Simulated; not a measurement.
Values are calculated unless marked as measured or tabulated.
Ta+, 72 electrons, occupied as [Xe] 4f14 5d3 6s1.

Level of theory: scalar-relativistic Kohn-Sham, PBE, spin-unpolarised, spherical densities, finite nucleus; Fermi nuclear charge, rms radius 5.3507 fm (a radial shooting solver on a logarithmic mesh with Libxc functionals).

Energy parts (eV):
| part | energy |
|---|---|
| total | -424551.32 |
| kinetic | 466305.34 |
| electron-nucleus | -1047870.75 |
| Hartree | 165582.42 |
| exchange-correlation | -8568.34 |

Orbitals (lengths in bohr, moments of r in powers of bohr; <r^-3> diverges for s and p1/2; r(90%) holds 90 % of the orbital's charge):
| orbital | occ. | eigenvalue (eV) | r(90%) | <r> | <r^4> | <r^-3> |
|---|---|---|---|---|---|---|
| 1s | 2 | -67353.92 | 0.0340 | 0.01867 | 6.207e-07 | - |
| 2s | 2 | -11578.75 | 0.122 | 0.07896 | 0.00009386 | - |
| 2p | 6 | -10150.08 | 0.115 | 0.07057 | 0.00007326 | 18740 |
| 3s | 2 | -2658.085 | 0.300 | 0.2048 | 0.003464 | - |
| 3p | 6 | -2232.953 | 0.306 | 0.2049 | 0.003713 | 4158 |
| 3d | 10 | -1736.262 | 0.288 | 0.1856 | 0.002875 | 537.4 |
| 4s | 2 | -547.6523 | 0.659 | 0.4588 | 0.08201 | - |
| 4p | 6 | -408.1526 | 0.709 | 0.4877 | 0.1093 | 959.3 |
| 4d | 10 | -229.4069 | 0.785 | 0.5231 | 0.1632 | 105.6 |
| 4f | 14 | -31.9113 | 1.07 | 0.6394 | 0.6873 | 17.27 |
| 5s | 2 | -80.1744 | 1.58 | 1.101 | 2.749 | - |
| 5p | 6 | -46.6250 | 1.90 | 1.294 | 5.623 | 132.1 |
| 5d | 3 | -10.4877 | 3.35 | 2.103 | 55.06 | 5.932 |
| 6s | 1 | -11.6170 | 4.48 | 3.072 | 172.8 | - |

The highest occupied level is 5d at -10.488 eV. The density falls to 0.001 e/bohr^3 at r = 4.38 bohr. The electron density at the nucleus is 1.395e+06 e/bohr^3 (large components only). For comparison, the ionisation energy in NIST's Atomic Spectra Database is 16.2 eV (semi-empirical). In exact Kohn-Sham theory the highest level is minus the ionisation energy, but local and semilocal functionals leave it too shallow, through self-interaction and a potential that decays too fast; potentials with the right tail come closer.

Beside tabulated values, note that spin-unpolarised runs miss the spin-polarisation part of the exchange energy of open shells.

The calculation behind this took 0.22 s of wall time on one thread (processor not recorded).
